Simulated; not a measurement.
Relaxation of ClF₃GeH₂S (8 atoms, charge 0, multiplicity 1), to a largest force component of 0.03 eV/Å in at most 50 steps.

Computed with RHF/def2-SVP.

```xyz
8
Properties=species:S:1:pos:R:3
Ge -0.152 0.192 -0.171
F -0.195 0.022 1.507
F 1.438 0.264 -0.711
F -0.799 1.725 -0.462
Cl -1.322 -1.236 -1.158
S 1.294 -2.650 1.165
H 0.282 -3.516 1.118
H 0.688 -1.830 2.077
```

Q: Where does it end, and by what steps?

A: It did not converge within its limit. The force dipped under the threshold on the way, but the program's further checks kept it going. After 49 steps the energy has fallen by 0.149 eV; H8 moved furthest, 1.51 Å.

```
step  energy less start (eV)  largest force component (eV/Å)  accepted
   0                  0.0000                           0.812       yes
   2                 -0.1138                           0.401       yes
   4                 -0.1229                           0.261       yes
   6                 -0.1263                           0.077       yes
   8                 -0.1280                           0.048       yes
  10                 -0.1290                           0.017       yes
  12                 -0.1299                           0.061       yes
  14                 -0.1303                           0.129       yes
  16                 -0.1314                           0.082       yes
  18                 -0.1322                           0.160       yes
  20                 -0.1337                           0.028       yes
  22                 -0.1332                           0.255        no
  24                 -0.1342                           0.252        no
  26                 -0.1354                           0.078       yes
  28                 -0.1358                           0.050       yes
  30                 -0.1372                           0.128       yes
  32                 -0.1386                           0.122       yes
  34                 -0.1389                           0.120       yes
  36                 -0.1418                           0.091       yes
  38                 -0.1426                           0.341        no
  40                 -0.1450                           0.198       yes
  42                 -0.1430                           0.341        no
  44                 -0.1471                           0.034       yes
  46                 -0.1478                           0.049       yes
  48                 -0.1485                           0.117       yes
  49                 -0.1489                           0.081       yes
```

```xyz
8
Properties=species:S:1:pos:R:3
Ge -0.339 0.260 -0.239
F -1.037 -0.139 1.243
F 1.338 0.224 -0.065
F -0.744 1.873 -0.524
Cl -1.025 -0.935 -1.810
S 0.893 -3.078 1.078
H 0.183 -2.833 2.184
H 1.966 -2.400 1.498
```

Run time: 100 s on 2 threads of Arm Neoverse V2 (shared host), peak memory 0.29 GiB.
